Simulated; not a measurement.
Start from `OC(O)C[SiH3]` and change one atom or group to get `OC(O)Cl`.

PBE0-D4/def2-TZVP geometries, multiplicity 1. Each molecule was computed in one conformer, which needn't be the lowest.

```csv
property,`OC(O)C[SiH3]`
LUMO energy (PBE/def2-TZVPP) / eV,-0.19
"ideal-gas entropy at 298 K and 1 bar (rigid rotor, harmonic PBE0-D4/def2-TZVP) / J/(mol·K)",339
size of the dipole moment (PBE/def2-TZVPP) / D,0.57
HOMO energy (B3LYP/def2-TZVPP) / eV,-8.01
HOMO–LUMO gap (ωB97M-V/def2-TZVPP) / eV,12.85
HOMO–LUMO gap (PBE0/def2-TZVPP) / eV,8.90
```

Problem. What does the change do to each property? (Estimate.)

Solution. The program gave:
| property | `OC(O)Cl` | shift |
| --- | --- | --- |
| LUMO energy (PBE/def2-TZVPP) / eV | -0.32 | -0.13 |
| ideal-gas entropy at 298 K and 1 bar (rigid rotor, harmonic PBE0-D4/def2-TZVP) / J/(mol·K) | 292 | -47 |
| size of the dipole moment (PBE/def2-TZVPP) / D | 2.17 | 1.60 |
| HOMO energy (B3LYP/def2-TZVPP) / eV | -8.33 | -0.32 |
| HOMO–LUMO gap (ωB97M-V/def2-TZVPP) / eV | 13.22 | 0.37 |
| HOMO–LUMO gap (PBE0/def2-TZVPP) / eV | 9.38 | 0.48 |

With PBE0 the HOMO falls by 0.36 eV and the LUMO rises by 0.13 eV, so the gap widens by about 0.49 eV. PBE moves the HOMO by -0.43 eV and ωB97M-V by -0.28 eV. The zero-point energy changes by -138.1 kJ/mol with -18 modes. Dipoles are sizes alone; their direction can turn.

B3LYP here is the variant with VWN-RPA as its local correlation; programs differ in this.

Positive LUMOs are unbound, so they and the gaps depend on the basis.

Wall-clock times of runs on species here (7 to 13 atoms): PBE0-D4/def2-TZVPP single point (2 runs), 2.1 to 5.5 s each; B97M-V/def2-TZVPP single point (2 runs), 6.5 to 12 s each; wB97M-V/def2-TZVPP single point (2 runs), 8 to 17 s each; PBE0-D4/def2-TZVP relaxation (2 runs), 17 to 31 s each; PBE0-D4/def2-TZVP vibrational analysis (2 runs), 63 s to 3.5 min each. They ran on 2 to 4 threads of Arm Neoverse V1 or Arm Neoverse V2 (where recorded). Some hosts were shared, and the program was a development build.
